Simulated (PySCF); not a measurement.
Al2H8N2, neutral, multiplicity 1.

```xyz
12

Al     0.0000     0.0000     1.4302
Al     0.0000     0.0000    -1.4302
N      0.0000     1.3637     0.0000
H      0.8173     1.9781     0.0000
H     -0.8173     1.9781     0.0000
H     -1.4002     0.0000     2.1826
H      1.4002     0.0000     2.1826
N      0.0000    -1.3637     0.0000
H      0.8173    -1.9781     0.0000
H     -0.8173    -1.9781     0.0000
H     -1.4002     0.0000    -2.1826
H      1.4002     0.0000    -2.1826
```

Coordinates come from a B3LYP-D3(BJ)/def2-SVP optimisation. The isomer is the one that the SMILES or the coordinates give; other isomers of the formula were not compared.

The numbers are results of HF/pcSseg-1 (PySCF), not measurements. Non-relativistic, no solvent.

Task: Give the absolute GIAO shielding of each atom: isotropic value and principal components (ppm). (An estimate is asked for; the answer gives what the named calculation found.)

Result: 
```tsv
atom	σ(iso)	σ11	σ22	σ33	span
Al1	470.2	447.0	448.0	515.4	68.4
Al2	470.2	447.0	448.0	515.4	68.4
N3	248.3	243.2	243.9	257.8	14.7
H4	30.7	24.5	25.4	42.2	17.7
H5	30.7	24.5	25.4	42.2	17.7
H6	27.9	25.1	25.5	33.0	7.9
H7	27.9	25.1	25.5	33.0	7.9
N8	248.3	243.2	243.9	257.8	14.7
H9	30.7	24.5	25.4	42.2	17.7
H10	30.7	24.5	25.4	42.2	17.7
H11	27.9	25.1	25.5	33.0	7.9
H12	27.9	25.1	25.5	33.0	7.9
```
